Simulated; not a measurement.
Minus the highest occupied eigenvalue as an estimate of the ionisation energy, Os20+ to Os39+. The LB94 potential has the -1/r tail that LDA and GGA lack but no energy functional. All-electron calculation, Dirac Kohn-Sham, LB94 model potential, spin-unpolarised, spherical densities, finite nucleus; open shells fill j = l - 1/2 first; Fermi nuclear charge, rms radius 5.4126 fm. Program: a radial shooting solver on a logarithmic mesh with Libxc functionals.

| species | configuration | HOMO | -e(HOMO) (eV) | <r> (bohr) | IE, NIST (eV) | kind |
|---|---|---|---|---|---|---|
| Os20+ | [Kr] 4d10 4f10 | 4f7/2 | 553.66 | 0.483 | 570 | theory |
| Os21+ | [Kr] 4d10 4f9 | 4f7/2 | 597.72 | 0.474 | 620 | theory |
| Os22+ | [Kr] 4d10 4f8 | 4f7/2 | 643.00 | 0.466 | 670 | theory |
| Os23+ | [Kr] 4d10 4f7 | 4f7/2 | 689.48 | 0.458 | 720 | theory |
| Os24+ | [Kr] 4d10 4f6 | 4f5/2 | 741.30 | 0.447 | 770 | theory |
| Os25+ | [Kr] 4d10 4f5 | 4f5/2 | 790.41 | 0.440 | 820 | theory |
| Os26+ | [Kr] 4d10 4f4 | 4f5/2 | 840.68 | 0.433 | 870 | theory |
| Os27+ | [Kr] 4d10 4f3 | 4f5/2 | 892.08 | 0.427 | 920 | theory |
| Os28+ | [Kr] 4d10 4f2 | 4f5/2 | 944.61 | 0.421 | 970 | theory |
| Os29+ | [Kr] 4d10 4f1 | 4f5/2 | 998.26 | 0.414 | 1015 | theory |
| Os30+ | [Kr] 4d10 | 4d5/2 | 1258.7 | 0.434 | 1262 | theory |
| Os31+ | [Kr] 4d9 | 4d5/2 | 1311.0 | 0.430 | 1311 | theory |
| Os32+ | [Kr] 4d8 | 4d5/2 | 1364.1 | 0.427 | 1364 | theory |
| Os33+ | [Kr] 4d7 | 4d5/2 | 1417.7 | 0.423 | 1420 | theory |
| Os34+ | [Kr] 4d6 | 4d5/2 | 1472.0 | 0.420 | 1474 | theory |
| Os35+ | [Kr] 4d5 | 4d5/2 | 1527.0 | 0.417 | 1528 | theory |
| Os36+ | [Kr] 4d4 | 4d3/2 | 1604.4 | 0.407 | 1606 | theory |
| Os37+ | [Kr] 4d3 | 4d3/2 | 1661.5 | 0.403 | 1660 | theory |
| Os38+ | [Kr] 4d2 | 4d3/2 | 1719.1 | 0.400 | 1720 | theory |
| Os39+ | [Kr] 4d1 | 4d3/2 | 1777.4 | 0.397 | 1776 | theory |

Reference values: NIST Atomic Spectra Database (exp. = measured, semi-emp. = semi-empirical, theory = theoretical value adopted there). Spin polarisation and multiplet splitting are left out.

Beside tabulated values, note that spin-unpolarised runs miss the spin-polarisation part of the exchange energy of open shells.

Cost: 20 timed runs behind this needed 0.08 to 0.12 s of wall time each (median 0.1 s), on one thread (processor not recorded).
